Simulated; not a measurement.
Results of a calculation; reference values are marked as such.
Cn, 112 electrons, occupied as [Rn] 5f14 6d10 7s2 (a chosen configuration; the ground configuration is not known).

Level of theory: Dirac Kohn-Sham, PBE, spin-unpolarised, spherical densities, finite nucleus; Fermi nuclear charge, rms radius 6.07 fm (estimated from 0.836 A^(1/3) + 0.57 fm) (a radial shooting solver on a logarithmic mesh with Libxc functionals).

Energy parts (hartree):
total: -47355.9988
kinetic: 67576.5992
electron-nucleus: -131135.7096
Hartree: 16906.3826
exchange-correlation: -703.2710

Orbitals (lengths in bohr, moments of r in powers of bohr; <r^-3> diverges for s and p1/2; r(max) is where P^2 peaks):
orbital  occ.  eigenvalue (hartree)   <1/r>    r(max)       <r^4>  <r^-3>  small-component weight
1s1/2       2             -7031.426   185.8  0.005281   6.254e-08       -                2.06e-01
2s1/2       2             -1428.177   49.81   0.03464   7.492e-06       -                5.08e-02
2p1/2       2             -1392.883   50.57   0.02255   3.885e-06       -                5.16e-02
2p3/2       4             -994.4984   28.75   0.03458  0.00001173   74110                3.89e-02
3s1/2       2             -382.2539   17.44   0.09979   0.0002704       -                1.79e-02
3p1/2       2             -364.5989   17.52   0.09065   0.0002172       -                1.80e-02
3p3/2       4             -268.3433   11.72    0.1139   0.0004808   20150                1.42e-02
3d3/2       4             -240.2670   11.62   0.08610   0.0002891    3651                1.41e-02
3d5/2       6             -223.8156   10.76   0.09178   0.0003533    2428                1.33e-02
4s1/2       2             -108.8798   7.409    0.2211    0.005082       -                6.96e-03
4p1/2       2             -100.1681   7.347    0.2152    0.004879       -                6.89e-03
4p3/2       4             -72.77056   5.376    0.2578    0.009654    5906                5.44e-03
4d3/2       4             -59.12773   5.208    0.2438    0.009142    1047                5.21e-03
4d5/2       6             -54.70140   4.900    0.2547     0.01077   670.9                4.91e-03
4f5/2       6             -36.79759   4.686    0.2082    0.008819   182.5                4.55e-03
4f7/2       8             -35.49640   4.572    0.2128    0.009514   165.2                4.43e-03
5s1/2       2             -28.02286   3.418    0.4407     0.07390       -                2.63e-03
5p1/2       2             -24.11926   3.320    0.4444     0.08049       -                2.53e-03
5p3/2       4             -16.29363   2.556    0.5245      0.1583    1679                1.93e-03
5d3/2       4             -10.58469   2.353    0.5421      0.2102   268.7                1.69e-03
5d5/2       6              -9.47669   2.226    0.5647      0.2500   168.4                1.57e-03
6s1/2       2              -4.93931   1.514    0.8750       1.308       -                7.76e-04
6p1/2       2              -3.53780   1.402    0.9184       1.758       -                6.81e-04
5f5/2       6              -2.75989   1.851    0.6082      0.5541   33.72                1.14e-03
5f7/2       8              -2.52784   1.802    0.6206      0.6137   29.95                1.09e-03
6p3/2       4              -1.92830   1.068     1.114       4.267   319.3                4.49e-04
6d3/2       4              -0.37314  0.7849     1.347       18.93   30.07                2.45e-04
7s1/2       2              -0.34267  0.5228     2.076       76.50       -                1.06e-04
6d5/2       6              -0.25654  0.7155     1.435       29.62   16.84                2.05e-04

The highest occupied level is 6d5/2 at -6.981 eV. Summed over all electrons, <r^2> = 78.61 bohr^2, which gives a Langevin (diamagnetic) susceptibility term of -62.3 x 10^-6 cm^3/mol.

Timing: the run behind this took 0.18 s on one thread (processor not recorded).
